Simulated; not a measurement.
Two structures of CH$_{6}$FNOSi, closed shell, reached by relaxing down either side of one saddle point (PBE0-D4/def2-TZVP). Energies are electronic, without zero-point energy. Basis: def2-TZVPP and def2-QZVPP; cores frozen in the correlated methods. Extrapolation: Hartree–Fock as exp(−7.88 √X), correlation as X^−2.97. First:

```xyz
11
angstrom
H 1.8816 0.7047 -0.0910
N 1.2237 -0.0636 -0.1738
C -0.0761 0.1678 0.0465
Si -1.3383 -1.2700 -0.1032
O -0.5096 1.2838 0.3475
H 0.6658 2.3053 0.4174
F 1.5490 2.6952 0.3872
H 1.5521 -0.9801 -0.4176
H -1.9976 -1.4208 1.2136
H -0.6346 -2.5265 -0.4767
H -2.3158 -0.8959 -1.1499
```

Second:

```xyz
11
angstrom
H 1.9348 1.3284 0.0405
N 1.2298 -0.0244 -0.1650
C -0.0245 0.1191 0.0276
Si -1.3448 -1.2494 -0.0984
O -0.5212 1.3059 0.3499
H 0.2161 1.9576 0.3976
F 1.9726 2.2960 0.2473
H 1.5057 -0.9671 -0.4058
H -2.0069 -1.3990 1.2183
H -0.6309 -2.4945 -0.4741
H -2.3306 -0.8725 -1.1379
```

Task: Which bonds change from the first to the second?

Result: CH₅NOSi ([NH2][C]([O])[SiH3]) + HF → CH₅NOSi ([NH][C]([OH])[SiH3]) + HF; bonds formed: H1–F7, O5–H6; bonds broken: H1–N2, H6–F7.

Task: Give the saddle point's structure and its height above each. (Judge from chemistry; the value comes from the calculation.)

Result: Computed: 13.90 kcal/mol above the first and 5.11 kcal/mol above the second (CCSD(T) at an estimated basis limit (MP2 extrapolated from triple and quadruple zeta, plus CCSD(T) − MP2 in triple zeta)).
```xyz
11
angstrom
H 1.7864 1.0721 0.0053
N 1.2449 0.0083 -0.1563
C -0.0262 0.1628 0.0371
Si -1.3266 -1.2252 -0.0960
O -0.4770 1.3390 0.3477
H 0.3687 1.9712 0.3776
F 1.7319 2.2582 0.2684
H 1.5892 -0.9067 -0.3976
H -1.9769 -1.3746 1.2255
H -0.6057 -2.4650 -0.4771
H -2.3085 -0.8402 -1.1346
```

T1 diagnostic: at most 0.016.

Labels in which every atom is bracketed show which atoms are joined, not bond orders.

For scale, one of the runs: CCSD(T)/def2-TZVPP, 250 basis functions, launched by `dft run in.yaml --threads 8 --pin off --events-out ev --progress --plain --max-ram 19148MiB`. The run took 54 s on 8 CPU threads of an Intel Xeon Platinum 8259CL (shared host), with 5.6 GiB of host memory at its peak.
